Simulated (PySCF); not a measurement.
A PySCF script (with the pyscf-properties extension) for the NMR shieldings of `P(C#C)(C)CCC`, C₆H₁₁P, on a GFN2-xTB geometry:

```python
import basis_set_exchange as bse
import numpy as np
from pyscf import gto, dft
from pyscf.prop import nmr

atoms = """
C    -2.017822    1.928749    1.366992
C    -1.624272    0.815387    1.140643
P    -1.044227   -0.849307    0.979941
C    -2.310480   -1.408787   -0.259426
C     0.347297   -0.493240   -0.215116
C     1.513202    0.192705    0.488827
C     2.660676    0.481016   -0.471329
H    -2.365485    2.908682    1.522227
H    -2.048728   -2.406624   -0.608684
H    -3.282527   -1.457414    0.228292
H    -2.366765   -0.727596   -1.107449
H     0.675541   -1.451185   -0.631753
H    -0.021459    0.129432   -1.036411
H     1.868141   -0.443916    1.303383
H     1.162487    1.128485    0.931776
H     2.332232    1.138380   -1.273930
H     3.030168   -0.441666   -0.914218
H     3.483261    0.963214    0.051269
"""
names = dict.fromkeys(["C", "P", "H"], "pcSseg-1")
basis = {el: gto.basis.parse(bse.get_basis(n, elements=[el], fmt="nwchem")) for el, n in names.items()}
mol = gto.M(atom=atoms, basis=basis, charge=0, verbose=0)
mf = dft.RKS(mol, xc="PBE0")
mf.grids.level = 2
mf.grids.alignment = dft.numint.BLKSIZE   # the property module wants whole blocks of grid points
mf.conv_tol = 1e-9
mf.kernel()

calc = nmr.RKS(mf)   # GIAO
C = mf.mo_coeff
Co = C[:, mf.mo_occ > 0]
resp = mf.gen_response(singlet=True, hermi=2)
def vind(x):   # induced exchange potential for any number of trial vectors
    d = np.einsum("pi,xij,qj->xpq", C, 2 * x.reshape(-1, C.shape[1], Co.shape[1]), Co, optimize=True)
    return np.einsum("xpq,pi,qj->xij", resp(d - d.transpose(0, 2, 1)), C, Co, optimize=True).ravel()
mo1, _ = nmr.rhf.solve_mo1(calc, with_cphf=vind)
sigma = calc.kernel(mo1)
for i, s in enumerate(sigma):   # ppm
    print("%2d %-2s %9.2f" % (i, mol.atom_pure_symbol(i), np.trace(s) / 3))
```

**Question.** Give the expected output.

**Answer.** 
```
 0 C      87.53
 1 C      93.60
 2 P     403.05
 3 C     168.89
 4 C     145.90
 5 C     162.44
 6 C     168.04
 7 H      29.44
 8 H      30.66
 9 H      30.25
10 H      30.17
11 H      30.32
12 H      30.09
13 H      30.25
14 H      29.94
15 H      30.70
16 H      30.73
17 H      30.32
```

These numbers come from an equivalent density-fitted implementation of the same equations, which agrees with the script to about 0.01 ppm for H and up to a few tenths of a ppm for heavy atoms, so last digits may differ.

Size and cost of the density-fitted run: 181 basis functions, about 90 core-seconds.
